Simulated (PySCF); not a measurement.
# Atomic charges against the basis set

Compound: C6H4F2.
Structure used (PBE0-D3(BJ)/def2-SVP), in Å, numbered top down from 1:
```xyz
12
C6H4F2 angstrom
F      1.1515    2.1230    0.2848
C      0.5353    0.9572    0.1323
C     -0.8463    0.8921    0.0242
C     -1.4671   -0.3469   -0.1385
C     -0.7034   -1.5112   -0.1917
C      0.6859   -1.4430   -0.0822
C      1.2999   -0.2095    0.0790
F      2.6200   -0.1186    0.1821
H     -1.4167    1.8217    0.0685
H     -2.5542   -0.3975   -0.2242
H     -1.1868   -2.4817   -0.3191
H      1.3122   -2.3363   -0.1203
```

PBE0 throughout (PySCF), one geometry, spherical d and f functions. Isolated species at its PBE0-D3(BJ)/def2-SVP geometry, gas phase. Atoms taken as equivalent share a column and are averaged.

Mulliken charges (e):

```
        basis  functions   F1/F8   C2/C7   C3/C6   C4/C5  H9/H12  H10/H11
       STO-3G         44  -0.064  +0.083  -0.108  -0.090  +0.092   +0.087
     pcSseg-0         80  -0.355  +0.279  -0.203  -0.235  +0.263   +0.251
        6-31G         80  -0.308  +0.275  -0.187  -0.166  +0.201   +0.184
       6-31G*        120  -0.310  +0.356  -0.254  -0.169  +0.196   +0.182
      cc-pVDZ        132  -0.153  +0.132  -0.028  +0.005  +0.029   +0.015
     def2-SVP        132  -0.191  +0.218  -0.088  -0.011  +0.040   +0.033
     pcSseg-1        156  -0.262  +0.264  -0.158  -0.074  +0.123   +0.107
  aug-cc-pVDZ        220  -0.608  +0.480  +0.624  +0.597  -0.547   -0.545
6-311+G(2d,p)        240  -0.336  +0.237  -0.008  -0.137  +0.128   +0.116
    def2-TZVP        272  -0.175  +0.215  -0.186  -0.120  +0.137   +0.129
      cc-pVTZ        296  -0.144  +0.193  -0.188  -0.120  +0.134   +0.126
     IGLO-III        320  -0.219  +0.248  -0.133  -0.110  +0.117   +0.097
```

IAO charges (e):

| basis | functions | F1/F8 | C2/C7 | C3/C6 | C4/C5 | H9/H12 | H10/H11 |
| --- | --- | --- | --- | --- | --- | --- | --- |
| STO-3G | 44 | -0.077 | +0.110 | -0.175 | -0.144 | +0.145 | +0.140 |
| pcSseg-0 | 80 | -0.221 | +0.224 | -0.185 | -0.152 | +0.173 | +0.161 |
| 6-31G | 80 | -0.236 | +0.233 | -0.183 | -0.152 | +0.175 | +0.163 |
| 6-31G* | 120 | -0.245 | +0.258 | -0.184 | -0.149 | +0.166 | +0.154 |
| cc-pVDZ | 132 | -0.245 | +0.259 | -0.187 | -0.152 | +0.168 | +0.157 |
| def2-SVP | 132 | -0.245 | +0.256 | -0.183 | -0.148 | +0.166 | +0.154 |
| pcSseg-1 | 156 | -0.250 | +0.259 | -0.186 | -0.153 | +0.171 | +0.159 |
| aug-cc-pVDZ | 220 | -0.258 | +0.263 | -0.187 | -0.154 | +0.173 | +0.162 |
| 6-311+G(2d,p) | 240 | -0.258 | +0.264 | -0.186 | -0.153 | +0.173 | +0.161 |
| def2-TZVP | 272 | -0.258 | +0.267 | -0.188 | -0.154 | +0.172 | +0.161 |
| cc-pVTZ | 296 | -0.256 | +0.266 | -0.188 | -0.154 | +0.172 | +0.161 |
| IGLO-III | 320 | -0.259 | +0.266 | -0.188 | -0.155 | +0.173 | +0.162 |

Hirshfeld charges (e):

```
        basis  functions   F1/F8   C2/C7   C3/C6   C4/C5  H9/H12  H10/H11
       STO-3G         44  -0.022  +0.049  -0.053  -0.034  +0.032   +0.028
     pcSseg-0         80  -0.074  +0.068  -0.061  -0.044  +0.058   +0.053
        6-31G         80  -0.082  +0.069  -0.059  -0.045  +0.062   +0.056
       6-31G*        120  -0.073  +0.069  -0.061  -0.049  +0.059   +0.054
      cc-pVDZ        132  -0.062  +0.063  -0.063  -0.049  +0.058   +0.053
     def2-SVP        132  -0.070  +0.070  -0.063  -0.048  +0.059   +0.054
     pcSseg-1        156  -0.074  +0.071  -0.063  -0.049  +0.060   +0.056
  aug-cc-pVDZ        220  -0.076  +0.069  -0.064  -0.053  +0.065   +0.059
6-311+G(2d,p)        240  -0.078  +0.069  -0.063  -0.052  +0.065   +0.059
    def2-TZVP        272  -0.076  +0.070  -0.063  -0.052  +0.063   +0.058
      cc-pVTZ        296  -0.073  +0.070  -0.064  -0.051  +0.061   +0.056
     IGLO-III        320  -0.077  +0.070  -0.064  -0.052  +0.064   +0.058
```

ESP-fitted charges (e):

```json
{"basis": "STO-3G", "functions": "44", "F1/F8": "-0.076", "C2/C7": "+0.169", "C3/C6": "-0.211", "C4/C5": "-0.096", "H9/H12": "+0.121", "H10/H11": "+0.093"}
{"basis": "pcSseg-0", "functions": "80", "F1/F8": "-0.215", "C2/C7": "+0.325", "C3/C6": "-0.348", "C4/C5": "-0.157", "H9/H12": "+0.222", "H10/H11": "+0.172"}
{"basis": "6-31G", "functions": "80", "F1/F8": "-0.212", "C2/C7": "+0.306", "C3/C6": "-0.312", "C4/C5": "-0.148", "H9/H12": "+0.204", "H10/H11": "+0.162"}
{"basis": "6-31G*", "functions": "120", "F1/F8": "-0.143", "C2/C7": "+0.218", "C3/C6": "-0.263", "C4/C5": "-0.150", "H9/H12": "+0.183", "H10/H11": "+0.156"}
{"basis": "cc-pVDZ", "functions": "132", "F1/F8": "-0.145", "C2/C7": "+0.221", "C3/C6": "-0.267", "C4/C5": "-0.145", "H9/H12": "+0.184", "H10/H11": "+0.152"}
{"basis": "def2-SVP", "functions": "132", "F1/F8": "-0.164", "C2/C7": "+0.247", "C3/C6": "-0.277", "C4/C5": "-0.142", "H9/H12": "+0.186", "H10/H11": "+0.150"}
{"basis": "pcSseg-1", "functions": "156", "F1/F8": "-0.170", "C2/C7": "+0.255", "C3/C6": "-0.294", "C4/C5": "-0.156", "H9/H12": "+0.200", "H10/H11": "+0.164"}
{"basis": "aug-cc-pVDZ", "functions": "220", "F1/F8": "-0.179", "C2/C7": "+0.267", "C3/C6": "-0.290", "C4/C5": "-0.159", "H9/H12": "+0.198", "H10/H11": "+0.162"}
{"basis": "6-311+G(2d,p)", "functions": "240", "F1/F8": "-0.178", "C2/C7": "+0.264", "C3/C6": "-0.291", "C4/C5": "-0.164", "H9/H12": "+0.202", "H10/H11": "+0.167"}
{"basis": "def2-TZVP", "functions": "272", "F1/F8": "-0.171", "C2/C7": "+0.256", "C3/C6": "-0.282", "C4/C5": "-0.157", "H9/H12": "+0.194", "H10/H11": "+0.161"}
{"basis": "cc-pVTZ", "functions": "296", "F1/F8": "-0.161", "C2/C7": "+0.241", "C3/C6": "-0.271", "C4/C5": "-0.153", "H9/H12": "+0.188", "H10/H11": "+0.156"}
{"basis": "IGLO-III", "functions": "320", "F1/F8": "-0.175", "C2/C7": "+0.258", "C3/C6": "-0.280", "C4/C5": "-0.155", "H9/H12": "+0.193", "H10/H11": "+0.159"}
```

Problem. Which scheme is steadiest as the basis changes?

Solution. Largest range over the bases for any column: Hirshfeld 0.06 e, ESP-fitted 0.16 e, IAO 0.18 e, Mulliken 0.88 e. Hirshfeld charges move least and Mulliken charges most, counted in e. Without the minimal STO-3G basis the ranges are Hirshfeld 0.02, ESP-fitted 0.11, IAO 0.04, Mulliken 0.88 e.

Problem. How much do the charges still move between the two largest bases, cc-pVTZ and IGLO-III?

Solution. At most, over all atoms: Mulliken 0.075 e, IAO 0.003 e, Hirshfeld 0.004 e, ESP-fitted 0.017 e.

Problem. What do the same runs give for the total energy, the frontier levels and the dipole moment?

Solution. 
| basis | energy (Eh) | HOMO (eV) | LUMO (eV) | μ (D) |
| --- | --- | --- | --- | --- |
| STO-3G | -424.5942 | -4.31 | 2.72 | 0.57 |
| pcSseg-0 | -429.2798 | -7.47 | -0.66 | 2.81 |
| 6-31G | -430.1520 | -7.17 | -0.31 | 2.85 |
| 6-31G* | -430.2459 | -6.93 | -0.17 | 2.13 |
| cc-pVDZ | -430.2828 | -7.09 | -0.40 | 2.12 |
| def2-SVP | -429.9372 | -7.22 | -0.51 | 2.28 |
| pcSseg-1 | -430.2107 | -7.33 | -0.65 | 2.41 |
| aug-cc-pVDZ | -430.3094 | -7.29 | -0.70 | 2.40 |
| 6-311+G(2d,p) | -430.3836 | -7.30 | -0.71 | 2.46 |
| def2-TZVP | -430.4247 | -7.25 | -0.63 | 2.34 |
| cc-pVTZ | -430.4067 | -7.21 | -0.57 | 2.25 |
| IGLO-III | -430.4306 | -7.28 | -0.69 | 2.39 |

The dipole is fixed by the density alone, so its range of 2.28 D shows that the density itself changes with the basis, not only its division among atoms.

Timing: 12 timed runs behind this (inputs of 12 atoms) took 4 to 51 s of wall time each (median 12 s), on one thread (processor not recorded). For example: PBE0/STO-3G NMR shielding, 4 s; PBE0/6-31G NMR shielding, 7.6 s; PBE0/6-31G* NMR shielding, 12 s; PBE0/aug-cc-pVDZ NMR shielding, 28 s; PBE0/def2-TZVP NMR shielding, 39 s; PBE0/IGLO-III NMR shielding, 51 s. This isn't a like-for-like benchmark.
